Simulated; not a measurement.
Reactions of `[SiH3][SnH2][SH]`.

Calculated with an electronic-structure code (gas phase, PBE0-D4/def2-TZVP geometries, no zero-point term in ΔE). CCSD(T)/CBS is the MP2 limit (def2-TZVPP, def2-QZVPP) plus CCSD(T) − MP2 in def2-TZVPP, frozen cores. This one scheme is used for every species. Functionals use def2-TZVPP. B3LYP here is the variant with VWN-RPA as its local correlation; programs differ in this. def2 core potentials past Kr. For In, Sn outer-core shells are correlated without core-valence functions, which leaves a few kJ/mol of doubt a bond. Each species was taken in one conformer, which may not be the lowest.

```csv
reaction,HF/CBS(def2) (kJ/mol),PBE-D4 (kJ/mol),B3LYP-D4 (kJ/mol),PBE0-D4 (kJ/mol)
`[SiH3][SnH2][SH]` + `[CH3][In]([OH])[F]` → `[CH3][In]([F])[O][SiH3]` + `[SH][SnH3]`,-109,-51,-73,-61
`[SiH3][SnH2][SH]` → `[SH][SnH3]` + `[SiH2]`,241,276,263,282
`[SiH3][SnH2][SH]` + H₂ → `[SiH3][SnH3]` + H₂S,24,43,41,40
`[SiH3][SnH2][SH]` + `CO[Si](N)(F)Cl` → `CO[Si](N)([SiH3])Cl` + `[F][SnH2][SH]`,142,110,122,124
`[SiH3][SnH2][SH]` + `C=C[Si](O)(O)[SiH3]` → `C=C[Si](O)([SiH3])[SiH3]` + `[OH][SnH2][SH]`,131,103,115,113
`[SiH3][SnH2][SH]` + H₂S → `[SH][SnH2][SH]` + SiH₄,-45,-30,-36,-30
`[SiH3][SnH2][SH]` + H–F → `[F][SnH2][SH]` + SiH₄,-59,-26,-38,-21
`[SiH3][SnH2][SH]` + `CN[SiH2]Cl` → `CN([SiH3])[SiH2]Cl` + `[SH][SnH3]`,-28,-6,-19,-10
`[SiH3][SnH2][SH]` + `O[SiH3]` → `O[SiH2][SnH2][SiH3]` + H₂S,56,28,38,32
`[SiH3][SnH2][SH]` + CH₃OH → `C[O][SnH2][SH]` + SiH₄,0,20,9,24
```

Task: Give the CCSD(T)/CBS values in the same order. (Best estimate.)

Result: The calculation gave: -74, 269, 45, 129, 117, -35, -29, -19, 39, 8 kJ/mol.

Largest T1 diagnostic: 0.016, for `[CH3][In]([OH])[F]`.

Wall times of runs on species here (2 to 16 atoms): PBE0-D4/def2-TZVPP single point (23 runs), 0.05 to 9.5 s each on 2 to 4 threads, plus one NVIDIA H100 GPU for 3 of the runs; PBE0-D4/def2-TZVP vibrational analysis (19 runs), 0.15 s to 5.4 min each on 2 to 4 threads, plus one NVIDIA H100 GPU for 2 of the runs. They ran on various AMD EPYC, Arm Neoverse and Intel Xeon processors (where recorded). Some hosts and some GPUs were shared, and the program was a development build.
